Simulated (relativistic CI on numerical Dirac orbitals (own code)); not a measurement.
**K2+ to Fr2+: a trend down a group**

These numbers are calculated, not measured: Dirac-Coulomb-Breit CI, orbitals from a KLI potential per configuration, model QED, unscaled Slater integrals (own radial code, finite nucleus).

Each species is treated in one configuration, given outside its closed core. Radial values are for the open shell of highest l, unscaled and averaged over j; ζ includes the Breit term. Labels give the leading LS character, summed over repeated terms.

| Ion | Configuration | Its lowest level | LS weight (%) | Next level | E (cm⁻¹) | g_J | g√(J(J+1)) | ⟨r⟩ (bohr) | ⟨r²⟩ (bohr²) |
| --- | --- | --- | --- | --- | --- | --- | --- | --- | --- |
| K2+ | 3p⁵ | ²P°3/2 | 100 | ²P°1/2 | 2193.1 | 1.334 | 2.58 | 1.36 | 2.166 |
| Rb2+ | 4p⁵ | ? | ? | ? | ? | ? | ? | ? | ? |
| Cs2+ | 5p⁵ | ²P°3/2 | 100 | ²P°1/2 | 14118 | 1.334 | 2.58 | 2.004 | 4.535 |
| Fr2+ | 6p⁵ | ²P°3/2 | 100 | ²P°1/2 | 40942 | 1.334 | 2.58 | 2.157 | 5.239 |

Task: Fill in the row of Rb2+.

Result: Its lowest level ²P°3/2; LS weight (%) 100; Next level ²P°1/2; E (cm⁻¹) 7435.8; g_J 1.334; g√(J(J+1)) 2.58; ⟨r⟩ (bohr) 1.648; ⟨r²⟩ (bohr²) 3.112.

With one configuration, terms of near-neutral atoms and ions can be 10 to 25 % off, and close levels can change places.

Time and hardware: 4 timed runs behind this needed 0.098 to 0.26 s of wall time each, on one thread (processor not recorded).
